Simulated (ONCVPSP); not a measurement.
Building the ONCV potential for P (Z = 15) (PBEsol, scalar-relativistic).

phosphorus (P), optimised norm-conserving Vanderbilt (ONCV), made with ONCVPSP 4.0.1 (PBEsol, scalar-relativistic). Core [Ne], reference 3s2 3p3. Waves: 3s: rc 1.15 bohr, ncon 4, nbas 9, qcut 6.5 1/bohr, local; 3p: rc 1.75 bohr, ncon 4, nbas 8, qcut 5.4 1/bohr, 2 projectors, debl 0.6 Ha; d scattering state at 0.07 Ha: rc 1.75 bohr, ncon 4, nbas 6, qcut 5.9 1/bohr, 1 projector. Local part: the s channel. Core correction: none.

(1) Does this generation succeed?

Answers

(1) No. ONCVPSP 4.0.1 stopped with "optimize: ERROR ps0norm > uunorm, code will stop": the continuity conditions at rc already need more norm inside rc than the all-electron wave has, so norm conservation cannot be met. It happened in the s channel.

Timing: the ONCVPSP run behind this lasted 0.36 s of wall time on one thread (processor not recorded).
